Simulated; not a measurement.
Two members of one family (Series CuX(CO)), computed with an electronic-structure code in the gas phase. Binding counts from free atoms in the multiplicity of their measured ground term, without zero-point energy. Names give formal oxidation states. A dash marks a value that wasn't run or was left out as unsound. The structures are stationary points that may keep the symmetry of their start. Remarks come from the PBE and PBE0 runs and from stability tests at other levels; not every state was tested. A HOMO above zero means that the electron is unbound at that level and held by the basis, or that self-interaction error raises the level; the energy of removing that electron tells which.

First: Cu(CO)(NH2) (singlet, charge 0, B3LYP-D4/def2-SVP geometry).

```xyz
6

Cu    0.085    0.227   -0.184
C     0.677    1.802   -0.835
O     1.056    2.811   -1.198
N    -0.503   -1.341    0.468
H     0.114   -2.037    0.879
H    -1.429   -1.462    0.871
```

```json
{"level": "r2SCAN-D4/def2-TZVP", "HOMO (eV)": "-4.99", "LUMO (eV)": "-2.74", "gap (eV)": "2.25", "vertical EA (eV)": "–", "binding per atom (eV)": "3.94"}
{"level": "r2SCAN-D4/def2-TZVPD", "HOMO (eV)": "-5.15", "LUMO (eV)": "-2.86", "gap (eV)": "2.29", "vertical EA (eV)": "0.14", "binding per atom (eV)": "3.95"}
{"level": "r2SCANh-D4/def2-TZVP", "HOMO (eV)": "-5.36", "LUMO (eV)": "-2.42", "gap (eV)": "2.94", "vertical EA (eV)": "–", "binding per atom (eV)": "3.85"}
{"level": "PBE0-D4/def2-TZVPD", "HOMO (eV)": "-5.95", "LUMO (eV)": "-2.15", "gap (eV)": "3.80", "vertical EA (eV)": "0.16", "binding per atom (eV)": "3.85"}
{"level": "BHLYP-D4/def2-TZVP", "HOMO (eV)": "-6.74", "LUMO (eV)": "-1.03", "gap (eV)": "5.71", "vertical EA (eV)": "–", "binding per atom (eV)": "3.55"}
```

Metal–donor distances: 1 × C 1.80 Å, 1 × N 1.80 Å. Remarks: HOMO above zero (-1 doublet).

Second: Cu(CO)(SiH3) (singlet, charge 0, B3LYP-D4/def2-SVP geometry).

Cartesian coordinates in Å:
```
Cu -0.721 0.203 -0.468
C -2.287 0.615 -1.450
O -3.229 0.855 -2.030
Si 1.186 -0.316 0.748
H 1.847 0.878 1.380
H 2.267 -0.969 -0.066
H 0.936 -1.265 1.887
```

Q: Estimate the same table for the second.

A: 
```csv
level,HOMO (eV),LUMO (eV),gap (eV),vertical EA (eV),binding per atom (eV)
r2SCAN-D4/def2-TZVP,-6.01,-3.36,2.66,–,3.57
r2SCAN-D4/def2-TZVPD,-6.02,-3.40,2.62,0.73,3.57
r2SCANh-D4/def2-TZVP,-6.31,-3.01,3.31,–,3.51
PBE0-D4/def2-TZVPD,-6.66,-2.64,4.03,0.71,3.48
BHLYP-D4/def2-TZVP,-7.34,-1.51,5.83,–,3.32
```

Metal–donor distances: 1 × C 1.89 Å, 1 × Si 2.32 Å. Remarks: HOMO above zero (-1 doublet).

Wall times with 6 to 7 atoms in the input: BHLYP-D4/def2-TZVP single point (2 runs), 1.8 to 2 s each; PBE0-D4/def2-TZVP single point (2 runs), 1.6 to 2.7 s each; r2SCANh-D4/def2-TZVP single point (2 runs), 2.8 to 3.2 s each; r2SCAN-D4/def2-TZVP single point (6 runs), 2.6 to 14 s each; r2SCAN-D4/def2-TZVPD single point (4 runs), 3.3 to 20 s each; PBE0-D4/def2-TZVPD single point (4 runs), 2.2 to 13 s each; B3LYP-D4/def2-SVP relaxation (2 runs), 12 to 17 s each. They ran on 4 threads of Arm Neoverse V1 or Arm Neoverse V2. Launch command: `dft run in.yaml --threads 4 --pin off --events-out ev --progress --plain --max-ram 3916MiB`. Each time covers all that its run computed. The hosts were shared with other jobs. The program was a development build.
